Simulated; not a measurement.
Program: an electronic-structure code.

Input:

```yaml
crystal:
  periodic: [false, false, false]
  atoms:
    - { symbol: B, position_ang: [-0.010708, 0.570478, 0.052949] }
    - { symbol: Cl, position_ang: [-0.017386, 0.926677, 1.770282] }
    - { symbol: Cl, position_ang: [1.510025, 0.424548, -0.805127] }
    - { symbol: Cl, position_ang: [-1.524844, 0.366923, -0.804935] }
    - { symbol: H, position_ang: [0.106389, -2.639619, 0.638355] }
    - { symbol: H, position_ang: [0.139292, 0.670478, 0.052949] }
basis:
  gaussian: { orbitals: def2-SVP }
hamiltonian:
  xc: pbe
  dispersion: d4
neb:
  order_check: false
  images: 6
  f_tol: 0.05
  max_iterations: 8
  climbing: false
  final_atoms:
    - { symbol: B, position_ang: [0.0215486, -0.42557077, -0.62725667] }
    - { symbol: Cl, position_ang: [0.00376537, -0.06835846, 2.58241858] }
    - { symbol: Cl, position_ang: [1.52157669, 0.41767904, -0.94426665] }
    - { symbol: Cl, position_ang: [-1.51894445, 0.33786194, -0.95238417] }
    - { symbol: H, position_ang: [0.05091366, -1.58003584, -0.26710175] }
    - { symbol: H, position_ang: [0.03894012, -1.35217491, 2.39489167] }
  initial_path: idpp
```

Run as:

```bash
$ dft run input.yaml --threads 1 --pin off --max-ram 2048MiB --backend cpu --events-out ev --progress --plain --runs-dir out
```

What happens when this is run, and what is wrong with the input?

The last atom was typed 0.18 Å from the first. The program accepted the input, but its numbers aren't properties of this system. The run was cut off at its time limit.

```
WARN: NEB end point (image 0): max|allowed force component| = 1.386e3 eV/Å (the criterion of neb.relax_end_points is 1.000e-2). That is over neb.f_tol: it is no minimum, so the barrier can be far off. Relax it first
NEB end point (image 7): max|allowed force component| = 2.915e-2 eV/Å (the criterion of neb.relax_end_points is 1.000e-2)
NEB iter   1: max|band force component| = 3.984e1 eV/Å  barrier→ = 0.0000 eV  barrier← = 204.8635 eV  Δτ_max = 0.2000 Å  (443 SCF iters)
NEB iter   2: max|band force component| = 1.095e1 eV/Å  barrier→ = 0.0000 eV  barrier← = 204.8635 eV  Δτ_max = 0.2000 Å  (289 SCF iters)
NEB iter   3: max|band force component| = 6.063e0 eV/Å  barrier→ = 0.0000 eV  barrier← = 204.8635 eV  Δτ_max = 0.2000 Å  (268 SCF iters)
NEB iter   4: max|band force component| = 2.959e0 eV/Å  barrier→ = 0.0000 eV  barrier← = 204.8635 eV  Δτ_max = 0.2000 Å  (252 SCF iters)
NEB iter   5: max|band force component| = 3.736e0 eV/Å  barrier→ = 0.0000 eV  barrier← = 204.8635 eV  Δτ_max = 0.1005 Å  (233 SCF iters)
Error: SIGTERM received: run cancelled behind 398 evaluations of the mean field
```

The PBE-D4/def2-SVP path search behind this (6 atoms in its input) was stopped at its time limit after 90 s of wall time on one thread of Arm Neoverse V1, with a peak memory of 0.14 GiB. The host was shared, so the time is rough. The program was a development build.
